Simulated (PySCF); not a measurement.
**A survey of $^{17}$O NMR shifts**

- NMR shieldings at PBE0/pcSseg-1/GIAO
- coordinates at the GFN2-xTB level
- code: PySCF
- non-relativistic Hamiltonian, single conformer, no solvent model, averaged over atoms made equivalent by symmetry, fast rotation or ring inversion

Shieldings were converted by a linear fit to measured shifts: $^{17}$O (scatter 10.7 ppm rms, 12.2 ppm with the 3 outliers that the fit left out vs liquid water, solution or neat liquid). Occasional misses reach two or three times the rms, and more in compound classes unlike the fitted ones.

Q: Give the $^{17}$O shifts of `O=C1C=CC(=O)C1[SiH3]`, `C[SiH2]c1ccc(C(=O)O)o1`, `CC[P@](C)(=O)C(F)(F)F`, `CO[C@H](C)OC(C)=O`, `O=Cc1cccc(F)c1`, `COC(=O)CCCO`, `CC[P@H](=O)CC(F)(F)F`, `O=Cc1ccccc1F`, `O=CO[SiH]1SCCS1`.

A: 
```csv
compound,environment,δ (ppm)
O=C1C=CC(=O)C1[SiH3],ketone oxygen (×2),584.8
[CH3:1][SiH2:2][c:3]1[cH:4][cH:5][c:6]([C:7](=[O:8])[OH:9])[o:10]1,O8: carbonyl oxygen,328.8
[CH3:1][SiH2:2][c:3]1[cH:4][cH:5][c:6]([C:7](=[O:8])[OH:9])[o:10]1,O10: aromatic ring oxygen,261.6
[CH3:1][SiH2:2][c:3]1[cH:4][cH:5][c:6]([C:7](=[O:8])[OH:9])[o:10]1,O9: acid hydroxyl oxygen,144.9
CC[P@](C)(=O)C(F)(F)F,P=O oxygen,39.6
[CH3:1][O:2][C@H:3]([CH3:4])[O:5][C:6]([CH3:7])=[O:8],O8: ester carbonyl oxygen,352.3
[CH3:1][O:2][C@H:3]([CH3:4])[O:5][C:6]([CH3:7])=[O:8],O5: ester alkoxy oxygen,195.9
[CH3:1][O:2][C@H:3]([CH3:4])[O:5][C:6]([CH3:7])=[O:8],O2: ether oxygen,28.9
O=Cc1cccc(F)c1,aldehyde oxygen,572.5
[CH3:1][O:2][C:3](=[O:4])[CH2:5][CH2:6][CH2:7][OH:8],O4: ester carbonyl oxygen,352.0
[CH3:1][O:2][C:3](=[O:4])[CH2:5][CH2:6][CH2:7][OH:8],O2: ester alkoxy oxygen,136.0
[CH3:1][O:2][C:3](=[O:4])[CH2:5][CH2:6][CH2:7][OH:8],O8: alcohol oxygen,-7.4
CC[P@H](=O)CC(F)(F)F,P=O oxygen,34.3
O=Cc1ccccc1F,aldehyde oxygen,567.8
[O:1]=[CH:2][O:3][SiH:4]1[S:5][CH2:6][CH2:7][S:8]1,O1: carbonyl oxygen,390.8
[O:1]=[CH:2][O:3][SiH:4]1[S:5][CH2:6][CH2:7][S:8]1,"O3: oxygen bonded to C, Si",161.4
```

In solution the two oxygens of a carboxylic acid give one averaged line by proton exchange, and hydrogen bonding shields acid and N–H amide carbonyl oxygens by tens of ppm; neither is in these numbers.

Run times: 9 timed runs behind this (PBE0/pcSseg-1 NMR shielding; inputs of 14 to 18 atoms) took 22 s to 2 min of wall time each (median 35 s), on one thread of various Arm Neoverse and Intel Xeon processors (where recorded). Some hosts were shared with other jobs.
